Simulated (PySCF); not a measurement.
**Finite-field polarisability of Sn⁻ (tin, charge -1)**

[Kr] 4d10 5s2 5p3, high-spin 4S determinant. Computed with PySCF 2.14 in aug-cc-pVDZ-PP with ECP28MDF, with a scalar-relativistic core potential. Frozen: 4s2 4p6 4d10. Energy changes in a uniform field (μhartree):

```
axis  F (au)        HF       MP2      CCSD   CCSD(T)
   x  0.0012   -95.533   -94.364   -95.982   -96.570
   x  0.0024  -382.618  -377.840  -384.331  -386.671
```

Problem. Derive α along x at CCSD(T) from the two fields.

Solution. With ΔE = −αF²/2 − γF⁴/24, α = −(16 ΔE(F) − ΔE(2F))/(6F²) = 134.1 bohr³.

Problem. And the mean polarisability at each level?

Solution. HF 132.6, MP2 131.0, CCSD 133.3, CCSD(T) 134.1 bohr³.

The polarisability of an anion needs two sets of diffuse s and p functions; this basis lacks them, so these values show the method and not the converged property.

A double-zeta set is small for polarisabilities.
